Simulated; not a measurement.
A set of 12 reactions (redistribution), with CCSD(T)/CBS values in kJ/mol:

```json
{"reaction": "`S[SiH2][SeH]` + `FCO[SiH3]` → `[SiH3]S` + `FCO[SiH2][SeH]`", "ΔE": "-8.8"}
{"reaction": "`C[B](N)[GaH2]` + `C[S][ZnH]` → `[ZnH][S][GaH2]` + `CB(C)N`", "ΔE": "-207.5"}
{"reaction": "`Cl[SiH2]C#C[SiH2]Cl` + `F[CH2][Zn][F]` → `F[SiH2]C#C[SiH2]Cl` + `[F][Zn][CH2]Cl`", "ΔE": "-82.1"}
{"reaction": "`N[SiH2]O[SiH2]N` + `FC[O][ZnH]` → `N[SiH2]O[SiH3]` + `[NH2][Zn][O]CF`", "ΔE": "57.8"}
{"reaction": "`CB(S)C(N)F` + `CB(O)F` → `CB(O)S` + `CB(F)C(N)F`", "ΔE": "38.2"}
{"reaction": "`[F][GeH2][SiH3]` + `CBCF` → `F[CH2][GeH]([F])[SiH3]` + `BC`", "ΔE": "29.3"}
{"reaction": "`[NH2][Cd][OH]` + `C[S][In]([F])[F]` → `C[S][Cd][OH]` + `[NH2][In]([F])[F]`", "ΔE": "-15.5"}
{"reaction": "`C[Si]1([SeH])CO1` + `[SH][Al]([Cl])[Cl]` → `[Cl][Al]([Cl])[SeH]` + `C[Si]1(S)CO1`", "ΔE": "-4.7"}
{"reaction": "`C[S][SnH2][S]C` + `C[CH2][SnH3]` → `C[S][SnH2][CH3]` + `CS[CH2][SnH3]`", "ΔE": "68.5"}
{"reaction": "`Cl[SiH2][SiH2][GeH3]` + `CBCN` → `NC[SiH2][SiH2]Cl` + `C[BH][GeH3]`", "ΔE": "48.6"}
{"reaction": "`O[SiH](O)O[SiH](F)F` + `O[SiH](F)S[SiH2]Cl` → `F[SiH](F)S[SiH2]Cl` + `O[SiH](O)O[SiH](O)F`", "ΔE": "6.7"}
{"reaction": "`N[SiH2]O[SiH2]N` + `C[CH](Cl)[GeH3]` → `CC(Cl)[SiH2]N` + `N[SiH2][O][GeH3]`", "ΔE": "75.7"}
```

Computed with an electronic-structure code on PBE0-D4/def2-TZVP structures; ΔE is electronic, products minus reactants. CCSD(T)/CBS adds triple-zeta CCSD(T) − MP2 to the extrapolated MP2 energy (def2 sets, frozen cores). This one scheme is used for every species. DFT in def2-TZVPP. B3LYP here is the variant with VWN-RPA as its local correlation; programs differ in this. def2 core potentials past Kr. For Cd, Ga, Ge, In, Se, Sn outer-core shells are correlated without core-valence functions, which leaves a few kJ/mol of doubt a bond. Scalar relativity is left out up to krypton. Each species was taken in one conformer, which may not be the lowest.

(1) Give the mean, mean absolute and largest difference (level minus CCSD(T)/CBS, kJ/mol) for: r2SCAN-D4, B3LYP-D4, ωB97X-V, B2PLYP, PBE, r2SCAN, PBE0, B3LYP, HF/def2-TZVPP, MP2/def2-TZVPP, SCS-MP2/def2-TZVPP, MP2/def2-QZVPP, MP2/CBS(def2), CCSD/CBS(def2). (Best estimate.)

The largest T1 diagnostic in the set is 0.016, for `[NH2][In]([F])[F]` (customary mark 0.02).

CCSD(T)/CBS is a level of theory with its own doubt, and the functionals carry their triple-zeta basis error, so these figures describe this set and don't rank the functionals.

Answers

(1) Computed: 
```csv
level,mean,mean absolute,largest
r2SCAN-D4,2.2,4.2,10.5
B3LYP-D4,2.9,4.0,10.7
ωB97X-V,1.0,3.3,10.4
B2PLYP,0.9,1.9,4.4
PBE,3.3,5.4,17.2
r2SCAN,2.1,4.2,10.2
PBE0,2.6,4.2,13.0
B3LYP,2.3,3.7,9.8
HF/def2-TZVPP,-0.6,4.8,10.6
MP2/def2-TZVPP,-0.7,2.1,-6.4
SCS-MP2/def2-TZVPP,-0.8,1.7,-3.7
MP2/def2-QZVPP,-0.7,1.9,-6.3
MP2/CBS(def2),-0.6,1.9,-6.5
CCSD/CBS(def2),0.0,0.7,-1.8
```

Wall times of runs on species here (5 to 13 atoms): PBE0-D4/def2-TZVPP single point (47 runs), 1.3 to 16 s each on 2 to 4 threads, plus one NVIDIA H100 GPU for 5 of the runs; r2SCAN-D4/def2-TZVPP single point (47 runs), 1.9 to 18 s each on 2 to 4 threads, plus one NVIDIA H100 GPU for 5 of the runs; CCSD(T)/def2-QZVPP single point (3 runs), 6.5 s to 4 min each on one NVIDIA H100 GPU, with 2 threads; MP2/def2-QZVPP single point (38 runs), 3.1 to 67 s each on 2 to 4 threads, plus one NVIDIA H100 GPU for 6 of the runs; PBE0-D4/def2-TZVP relaxation (47 runs), 7.5 s to 2.5 min each on 2 to 4 threads, plus one NVIDIA H100 GPU for 8 of the runs; CCSD(T)/def2-TZVPP single point (41 runs), 4.3 s to 8.6 min each on 2 to 4 threads, plus one NVIDIA H100 GPU for 9 of the runs. They ran on various AMD EPYC, Arm Neoverse and Intel Xeon processors (where recorded). Some hosts and some GPUs were shared, so the times are rough. The program was a development build.
